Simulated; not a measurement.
Cost and difference from CCSD(T) for hydrogen selenide (multiplicity 1, 60 basis functions): one start relaxed (with any descent from a saddle) and its vibrations computed at each level with the program in def2-TZVP; correlated levels with the program's default frozen cores. Costs are ratios of processor time on one shared machine, given to one figure, and levels within a factor of 2 count as equal; they include the program's searches for a lower electronic state, finite-difference vibrations and, for the cheapest levels, a share of start-up time. The cheapest run took about 10 core-seconds; the ratios of the correlated levels grow steeply with the size of the molecule.

End geometry at CCSD(T) (restricted):

```xyz
3

Se     0.1399     0.6662    -0.0467
H     -1.0866    -0.1314    -0.1443
H      0.9468    -0.5348     0.1910
```
Charge 0, spin multiplicity 1.

```tsv
level	relative cost	geometry steps	largest bond-length difference (Å)	mean absolute wavenumber difference, modes matched by rank (cm⁻¹)
HF	1	6	0.012	106
MP2	1	6	0.009	53
r2SCAN0	2	6	0.007	29
CCSD(T)	6	6	zero by definition	zero by definition
```

CCSD(T) costs about 6 times the cheapest level here. Below it, the mean wavenumber difference runs from 29 cm⁻¹ (r2SCAN0) to 106 cm⁻¹ (HF).

CCSD(T) is a level with limits of its own, so these are differences from it and not errors. Atoms up to krypton are treated without relativity.
